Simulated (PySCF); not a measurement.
Al(H)3(OMe2) (C2H9AlO), SMILES COC.[AlH3] (of its parts, which are bonded in the computed structure), neutral, multiplicity 1. Atoms are numbered in the order given.

```xyz
13

Al    -1.5514    -0.0268     0.0000
H     -1.8850     0.7090     1.3793
H     -1.8850     0.7090    -1.3793
H     -1.6189    -1.6286     0.0000
C      1.1659    -0.0488    -1.2011
O      0.4406     0.2266     0.0000
C      1.1659    -0.0488     1.2011
H      1.4050    -1.1233    -1.2675
H      0.5221     0.2440    -2.0392
H      2.0932     0.5451    -1.2135
H      2.0932     0.5451     1.2135
H      1.4050    -1.1233     1.2675
H      0.5221     0.2440     2.0392
```

Geometry: B3LYP-D3(BJ)/def2-SVP. The structure was generated by enumeration; whether it is a known compound was not checked.

Two levels are set side by side: PBE/pcSseg-1 (PySCF) and HF/pcSseg-1 (PySCF). GIAO shifts against H2O (¹⁷O), TMS (¹H), TMS (¹³C) at the same level; non-relativistic, no solvent, atoms listed together averaged. Differences are taken from unrounded values.

```tsv
quantity	HF
δ(¹H) of H2, H3, H4 (ppm)	4.00
δ(¹³C) of C5, C7 (ppm)	59.4
δ(¹⁷O) of O6 (ppm)	-25.5
```

What does PBE give, and how far is it from HF? (Estimate from the structure and the level; the computed values follow.)


```tsv
quantity	PBE	PBE minus HF
δ(¹H) of H2, H3, H4 (ppm)	4.62	0.62
δ(¹³C) of C5, C7 (ppm)	68.3	8.9
δ(¹⁷O) of O6 (ppm)	15.2	40.7
```

Rough cost on one machine, each run with all the roots and properties that it gave: HF against PBE within a factor of 2.
